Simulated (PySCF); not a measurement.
AtO: mean field, correlation and small terms against distance

State: ²Π, doublet, unpaired electrons π ↑. ROHF-based CCSD(T) in PySCF 2.14 with At cc-pVTZ-PP with ECP60, O cc-pVTZ and At cc-pVQZ-PP with ECP60, O cc-pVQZ (frozen core orbitals: 10; scalar-relativistic core potentials). Correlation energies are extrapolated as n⁻³ (n = 3, 4), Hartree–Fock as (n+1)·exp(−9√n). All energies in eV from At + O.

```tsv
R (Å)	HF/CBS	CCSD corr.	(T)	total
1.7550	1.251	-2.273	-0.2545	-1.277
1.8348	0.593	-2.193	-0.2622	-1.861
1.9146	0.239	-2.110	-0.2700	-2.141
1.9944	0.104	-2.044	-0.2767	-2.216
2.0741	0.125	-2.002	-0.2829	-2.159
2.1739	0.302	-1.985	-0.2923	-1.976
2.2736	0.585	-2.006	-0.3061	-1.727
```

A fit to the total gives Re = 1.9939 Å, De = 2.216 eV, ωe = 614.3 cm⁻¹, Be = 0.2853 cm⁻¹ (masses 209.9871 and 15.9949 u).

**Question.** At R = 1.9944 Å the CCSD correlation energy is -0.351788 hartree in the smaller basis and -0.385531 in the larger. Extrapolate it.

**Answer.** (4³·E4 − 3³·E3)/(4³ − 3³) = -0.41015 hartree; the larger basis holds 94.0 % of it.

The T1 diagnostic is 0.064, large enough to doubt a single reference. The state was picked by a PBE0 search and need not be the measured ground state. Spin–orbit coupling, excitations beyond (T) and corrections to the Born–Oppenheimer picture are left out, and spin–orbit coupling matters for open p, d or f shells this heavy.
